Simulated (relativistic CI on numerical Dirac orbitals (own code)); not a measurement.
# Radial parameters of Bk16+

These numbers are calculated, not measured: Dirac-Coulomb-Breit CI, KLI orbitals optimised for each configuration, model QED, unscaled Slater integrals (own radial code, finite nucleus).

Slater integrals F^k, G^k are unscaled and averaged over j, outside the closed core [Xe] 4f14; ζ comes from projecting the Hamiltonian with its Breit term on Σ l·s of the shell.

- 5d10 5f 6s2: ζ(5f) = 5047 cm⁻¹; <r>(5f) = 0.8894, <r^2>(5f) = 0.9006 (bohr units).
- 5d10 6s2 6p: ζ(6p) = 135090 cm⁻¹; <r>(6p) = 1.254, <r^2>(6p) = 1.746 (bohr units).
- 5d10 5f 6s 6p: ζ(5f) = 5167, G^3(5f,6s) = 50295, F^2(5f,6p) = 79170, G^2(5f,6p) = 39377, G^4(5f,6p) = 32309, G^1(6s,6p) = 104820, ζ(6p) = 131820 cm⁻¹; <r>(5f) = 0.887, <r^2>(5f) = 0.8957, <r>(6s) = 1.128, <r^2>(6s) = 1.41, <r>(6p) = 1.258, <r^2>(6p) = 1.758 (bohr units).

Averages of the first 10 configurations, taken without configuration mixing, which lowers the lowest level and can move excited configurations by several eV; other configurations of the list can lie among them:

```csv
Configuration,Parity,States,Average energy above the lowest level (eV)
5d10 5f 6s2,odd,14,3.7
5d10 6s2 6p,odd,6,17.6
5d10 5f 6s 6p,even,168,46.6
5d10 5f3,odd,364,63.6
5d10 5f2 6s,even,182,32.8
5d10 6s 6p2,even,30,62.4
5d10 5f2 6p,odd,546,77.6
5d10 5f 6s 6d,odd,280,100.8
5d10 6s2 5g,even,18,118.5
5d10 6s2 6d,even,10,73.5
```

Time and hardware: the run behind this took 2.5 s (wall time) on one thread of Arm Neoverse V1. The host was shared with other jobs.
